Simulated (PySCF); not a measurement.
C₃H₁₂GeSi.
InChI=1S/C3H12GeSi/c1-3-4(2)5/h4H,3H2,1-2,5H3/t4-/m0/s1

Level: CAM-B3LYP/def2-SVPD in PySCF, non-relativistic, on one gas-phase PBE0-D3(BJ)/def2-SVP geometry that isn't relaxed in the solvent. The solvent is an IEF-PCM continuum (van der Waals radii × 1.2), and excitations are vertical TDDFT with non-equilibrium linear response and a frozen core. Specific hydrogen bonds and non-electrostatic terms are outside this model. Spin–orbit coupling is left out although an atom past zinc is present.

Gas-phase singlets (H = HOMO, L = LUMO):

| state | E (eV) | λ (nm) | f | leading configurations |
| --- | --- | --- | --- | --- |
| S1 | 7.082 | 175 | 0.018 | H→L 68%, H→L+1 8% |
| S2 | 7.136 | 174 | 0.048 | H→L+2 74% |
| S3 | 7.369 | 168 | 0.029 | H→L+3 42%, H→L+1 32% |
| S4 | 7.593 | 163 | 0.037 | H-1→L 69% |
| S5 | 7.658 | 162 | 0.375 | H→L+1 42%, H→L+3 34% |

Task: What are the lowest 5 singlets in cyclohexane (ε = 2.017)?

Result: 
| state | E (eV) | λ (nm) | f | leading configurations | change by rank (eV) |
| --- | --- | --- | --- | --- | --- |
| S1 | 7.067 | 175 | 0.033 | H→L 63%, H→L+1 11% | -0.015 |
| S2 | 7.117 | 174 | 0.077 | H→L+2 77% | -0.019 |
| S3 | 7.336 | 169 | 0.081 | H→L+1 39%, H→L+3 31% | -0.033 |
| S4 | 7.538 | 164 | 0.565 | H→L+1 42%, H→L+3 42% | -0.055 |
| S5 | 7.579 | 164 | 0.074 | H-1→L 75% | -0.079 |

Task: What are the lowest 5 singlets in acetone (ε = 20.49)?

Result: 
```tsv
state	E (eV)	λ (nm)	f	leading configurations	change by rank (eV)
S1	7.075	175	0.032	H→L 57%, H→L+1 13%	-0.007
S2	7.133	174	0.075	H→L+2 77%	-0.003
S3	7.318	169	0.082	H→L+1 36%, H→L+3 28%	-0.051
S4	7.516	165	0.529	H→L+1 44%, H→L+3 41%	-0.077
S5	7.577	164	0.079	H-1→L 71%, H-1→L+1 12%	-0.081
```

Task: How do the frontier levels move from gas to acetone?

Result: 
```tsv
orbital	gas (eV)	solvent (eV)	change (eV)
LUMO+2	1.38	1.54	+0.16
LUMO+1	1.33	1.38	+0.05
LUMO	1.05	1.22	+0.17
HOMO	-8.87	-8.74	+0.13
HOMO-1	-9.48	-9.30	+0.18
HOMO-2	-10.08	-9.95	+0.13
HOMO-3	-11.04	-10.91	+0.13
```

The HOMO–LUMO gap goes from 9.92 to 9.96 eV. Rows go by rank; for HOMO-3 the atom shares or the degeneracy differ between the runs, so the row needn't follow one orbital.

Conformer computed: `[CH3:1][CH2:2][Ge@H:3]([CH3:4])[SiH3:5]`: C1–C2–Ge3–C4 63°.

Time and hardware: 3 timed runs behind this (TDDFT CAM-B3LYP/def2-SVPD; inputs of 17 atoms) took 65 s to 1.9 min of wall time each, on one thread (processor not recorded).
